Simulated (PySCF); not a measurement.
**CdF: a base run and its variants**

Base input, run as `OMP_NUM_THREADS=1 python input.py` with PySCF 2.14:

```python
from pyscf import gto, scf
from pyscf.geomopt.geometric_solver import optimize

mol = gto.M(
    atom='Cd 0 0 0; F 0 0 1.687',
    basis='sbkjc',
    ecp={'Cd': 'sbkjc', 'F': 'sbkjc'},
    charge=0,
    spin=1,
    symmetry=True,
    verbose=3,
)
mf = scf.UHF(mol)
mf.kernel()
mol_eq = optimize(mf, maxsteps=30)
print('optimised geometry (angstrom)')
print(mol_eq.tostring('raw'))
print('orbital energies (hartree):', [e[max(0, n-3):n+3].round(4) for e, n in zip(mf.mo_energy, mol.nelec)])
```

Base result: E(SCF) = -189.794542 Eh, ⟨S²⟩ = 0.754, all at the start geometry; optimised bond 2.026 Å with E = -189.861284 Eh after 7 steps. The last line lists the levels of the start geometry. No search for the lowest solution was made.

It ran on AMD EPYC 7B13 (1 thread, shared host) in 5.4 s, peak memory 0.14 GiB.

Each row names what differs from the base; energies in brackets are changes from the base.

```tsv
change	result	wall time (s)
functional: none (Hartree–Fock) → bhandhlyp; SCF type: UHF → UKS; step after the SCF: optimize → analyze	E(SCF) = -190.837616 Eh, ⟨S²⟩ = 0.752, μz(SCF) = -2.47 D	2.2
functional: none (Hartree–Fock) → x3lyp; SCF type: UHF → UKS; step after the SCF: optimize → analyze	E(SCF) = -190.947410 Eh, ⟨S²⟩ = 0.751, μz(SCF) = -2.17 D	2.6
basis set: sbkjc → lanl2dz [with its own core potential]	E(SCF) = -145.964352 Eh, ⟨S²⟩ = 0.755, all at the start geometry; optimised bond 1.990 Å with E = -146.018908 Eh after 6 steps	4.2
functional: none (Hartree–Fock) → b3lyp5; SCF type: UHF → UKS; step after the SCF: optimize → analyze	E(SCF) = -190.924880 Eh, ⟨S²⟩ = 0.751, μz(SCF) = -2.14 D	2.4
basis set: sbkjc → tzvp-def2; core potential: on → off [unsound on purpose]	stops with BasisNotFoundError (tzvp-def2)	1
SCF type: UHF → RHF [runs as restricted open-shell]	E(SCF) = -189.793405 Eh (+0.0309 eV), all at the start geometry; optimised bond 2.026 Å with E = -189.860141 Eh after 7 steps	5.6
density fitting: none → auto	E(SCF) = -189.798401 Eh (-0.1050 eV), ⟨S²⟩ = 0.754, all at the start geometry; optimised bond 2.028 Å with E = -189.865741 Eh after 7 steps	6.1
step after the SCF: optimize → mp2; frozen orbitals: default → 0	E(SCF) = -189.794542 Eh (+0.0000 eV), E(MP2) − E(SCF) = -0.29275 Eh, ⟨S²⟩ = 0.754, μz(SCF) = -2.58 D	1
level shift (hartree): none → 5 [unsound on purpose]	the SCF does not converge, then it stops with RuntimeError (Nuclear gradients of <pyscf.scf.hf.SymAdaptedUHF_Scanner object> not converged) after the SCF	2.4
geometry: bond 1.687 → bond 2.53	E(SCF) = -189.823399 Eh (-0.7853 eV), ⟨S²⟩ = 0.765, all at the start geometry; optimised bond 2.026 Å with E = -189.861284 Eh after 6 steps	4.9
level shift (hartree): none → 0.5	E(SCF) = -189.794542 Eh (+0.0000 eV), ⟨S²⟩ = 0.754, all at the start geometry; optimised bond 2.026 Å with E = -189.861284 Eh after 7 steps	5.8
geometry: bond 1.687 → bond 5.061	the SCF does not converge, then it stops with RuntimeError (Nuclear gradients of <pyscf.scf.hf.SymAdaptedUHF_Scanner object> not converged) after the SCF	2.3
SCF type: UHF → ROHF	E(SCF) = -189.793405 Eh (+0.0309 eV), all at the start geometry; optimised bond 2.026 Å with E = -189.860141 Eh after 7 steps	5.8
Cartesian functions: off → on	E(SCF) = -189.796649 Eh (-0.0573 eV), ⟨S²⟩ = 0.754, all at the start geometry; optimised bond 2.027 Å with E = -189.863409 Eh after 7 steps	5.5
geometry: bond 1.687 → bond 2.109	E(SCF) = -189.859421 Eh (-1.7655 eV), ⟨S²⟩ = 0.755, all at the start geometry; optimised bond 2.026 Å with E = -189.861284 Eh after 5 steps	4.7
cycle limit: 50 → 1 [unsound on purpose]	the SCF does not converge, then it stops with RuntimeError (Nuclear gradients of <pyscf.scf.hf.SymAdaptedUHF_Scanner object> not converged) after the SCF	1.7
cycle limit: 50 → 5	the SCF does not converge, then it stops with RuntimeError (Nuclear gradients of <pyscf.scf.hf.SymAdaptedUHF_Scanner object> not converged) after the SCF	1.6
geometry: bond 1.687 → bond 1.636	E(SCF) = -189.763297 Eh (+0.8502 eV), ⟨S²⟩ = 0.754, all at the start geometry; optimised bond 2.026 Å with E = -189.861284 Eh after 7 steps	5.7
step after the SCF: optimize → stability; point-group symmetry: on → off	E(SCF) = -189.794542 Eh (+0.0000 eV), ⟨S²⟩ = 0.754, μz(SCF) = -2.58 D, internal stable; real -> complex stable; UHF/UKS -> GHF/GKS stable	1.2
length unit: angstrom → bohr [unsound on purpose]	the SCF does not converge, then it stops with RuntimeError (Nuclear gradients of <pyscf.scf.hf.SymAdaptedUHF_Scanner object> not converged) after the SCF	2.6
geometry: bond 1.687 → bond 1.35	E(SCF) = -189.305921 Eh (+13.2960 eV), ⟨S²⟩ = 0.755, all at the start geometry; optimised bond 2.026 Å with E = -189.861284 Eh after 9 steps	7.2
spin (2S): 1 → 5 [a high spin state]	E(SCF) = -189.070753 Eh (+19.6953 eV), ⟨S²⟩ = 8.766, all at the start geometry; optimised bond 2.862 Å with E = -189.262309 Eh after 10 steps	7.1
geometry: bond 1.687 → bond 1.738	E(SCF) = -189.817730 Eh (-0.6310 eV), ⟨S²⟩ = 0.754, all at the start geometry; optimised bond 2.026 Å with E = -189.861284 Eh after 6 steps	4.8
```

Question: Order these changes by how far they move the SCF energy from the base, largest first: (1) geometry: bond 1.687 → bond 1.35; (2) geometry: bond 1.687 → bond 1.636; (3) geometry: bond 1.687 → bond 2.109; (4) geometry: bond 1.687 → bond 2.53.

Answer: (1) +13.2960 eV, (3) -1.7655 eV, (2) +0.8502 eV, (4) -0.7853 eV.
